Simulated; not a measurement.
Reactions of `NCC([SiH3])S`.

Calculated with an electronic-structure code (gas phase, PBE0-D4/def2-TZVP geometries, no zero-point term in ΔE). CCSD(T)/CBS adds triple-zeta CCSD(T) − MP2 to the extrapolated MP2 energy (def2 sets, frozen cores). This one scheme is used for every species, atoms too. Functionals use def2-TZVPP. No spin–orbit coupling; open shells (•) take unrestricted orbitals. Spin–orbit coupling would lower the free atoms: a little for C, S, Si. Each species was taken in one conformer, which may not be the lowest.

```tsv
reaction	CCSD(T)/CBS(def2) (kJ/mol)
`NCC([SiH3])S` + `COB(O)S` → `COB(S)O[SiH3]` + `NCCS`	?
`NCC([SiH3])S` + `OC(O)(O)F` → `OC(O)(F)O[SiH3]` + `NCCS`	?
`NCC([SiH3])S` + `NB(N)O` → `NB(N)O[SiH3]` + `NCCS`	-99
`NCC([SiH3])S` → `[CH2]` (triplet) + `NC([SiH3])S`	448
`NCC([SiH3])S` + `N#CO` → `N#COCN` + `[SiH3]CS`	10
`NCC([SiH3])S` → `C[SiH](N)CS`	-166
`NCC([SiH3])S` + `NC(O)(F)F` → `OC(F)(F)N[SiH3]` + `NCCS`	-50
`NCC([SiH3])S` + H₂ → `NCCS` + SiH₄	-23
`NCC([SiH3])S` → `C[Si](C)(N)S`	-293
`NCC([SiH3])S` → 2 C• + 9 H• + N• + S• + Si•	?
```

(1) Fill in the missing values. (Best estimate.)

Largest T1 diagnostic: 0.014, for `N#CO`.

## Answers

(1) The calculation gave: `NCC([SiH3])S` + `COB(O)S` → `COB(S)O[SiH3]` + `NCCS`: -89.7 kJ/mol; `NCC([SiH3])S` + `OC(O)(O)F` → `OC(O)(F)O[SiH3]` + `NCCS`: -89.4 kJ/mol; `NCC([SiH3])S` → 2 C• + 9 H• + N• + S• + Si•: +4799.8 kJ/mol.

Wall-clock times of runs on species here (2 to 14 atoms): PBE0-D4/def2-TZVPP single point (19 runs), 0.05 to 5.5 s each on 2 to 4 threads, plus one NVIDIA H100 GPU for one of the runs; PBE0-D4/def2-TZVP vibrational analysis (12 runs), 0.15 s to 4.3 min each on 2 to 4 threads. They ran on various AMD EPYC, Arm Neoverse and Intel Xeon processors (where recorded). Some hosts and some GPUs were shared, and the program was a development build.
